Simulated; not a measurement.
Rn III, 84 electrons, occupied as [Hg] 6p4.

Method: scalar-relativistic Kohn-Sham, exchange-only LDA, spin-polarised, spherical densities, point nucleus; open shells are filled with parallel spins first (spin-orbit coupling, left out, can overturn this in heavy ions); computed with a radial shooting solver on a logarithmic mesh with Libxc functionals.

Energy parts (eV):
total: -640398.86
kinetic: 735004.51
electron-nucleus: -1606380.85
Hartree: 241800.14
exchange: -10822.66

Orbitals (lengths in bohr, moments of r in powers of bohr; r(90%) holds 90 % of the orbital's charge):
| orbital | occ. | eigenvalue (eV) | <r^2> | r(90%) |
|---|---|---|---|---|
| 1s up | 1 | -98594.23 | 0.0003151 | 0.0277 |
| 1s down | 1 | -98594.17 | 0.0003151 | 0.0277 |
| 2s up | 1 | -17969.17 | 0.004752 | 0.0985 |
| 2s down | 1 | -17969.15 | 0.004752 | 0.0985 |
| 2p up | 3 | -15239.16 | 0.004121 | 0.0948 |
| 2p down | 3 | -15239.12 | 0.004121 | 0.0948 |
| 3s up | 1 | -4420.071 | 0.03049 | 0.240 |
| 3s down | 1 | -4420.038 | 0.03049 | 0.240 |
| 3p up | 3 | -3648.580 | 0.03199 | 0.248 |
| 3p down | 3 | -3648.544 | 0.03199 | 0.248 |
| 3d up | 5 | -2909.924 | 0.02653 | 0.233 |
| 3d down | 5 | -2909.892 | 0.02653 | 0.233 |
| 4s up | 1 | -1066.631 | 0.1436 | 0.511 |
| 4s down | 1 | -1066.579 | 0.1436 | 0.511 |
| 4p up | 3 | -814.1075 | 0.1657 | 0.553 |
| 4p down | 3 | -814.0506 | 0.1657 | 0.553 |
| 4d up | 5 | -537.1336 | 0.1835 | 0.592 |
| 4d down | 5 | -537.0710 | 0.1835 | 0.592 |
| 4f up | 7 | -235.0291 | 0.1964 | 0.639 |
| 4f down | 7 | -234.9619 | 0.1964 | 0.639 |
| 5s up | 1 | -220.0174 | 0.6603 | 1.09 |
| 5s down | 1 | -219.8701 | 0.6600 | 1.09 |
| 5p up | 3 | -146.0498 | 0.8528 | 1.25 |
| 5p down | 3 | -145.8739 | 0.8511 | 1.25 |
| 5d up | 5 | -64.6381 | 1.328 | 1.59 |
| 5d down | 5 | -64.2622 | 1.313 | 1.58 |
| 6s up | 1 | -40.0525 | 3.675 | 2.59 |
| 6s down | 1 | -38.5703 | 3.631 | 2.58 |
| 6p up | 3 | -24.6109 | 5.710 | 3.26 |
| 6p down | 1 | -22.9007 | 5.768 | 3.29 |

The highest occupied level is 6p down at -22.901 eV. Summed over all electrons, <r^2> = 56.26 bohr^2, which gives a Langevin (diamagnetic) susceptibility term of -44.6 x 10^-6 cm^3/mol. Spin moment in Bohr magnetons: 2. The density falls to 0.001 e/bohr^3 at r = 4.03 bohr.

Cost: the calculation behind this took 0.35 s on one thread (processor not recorded).
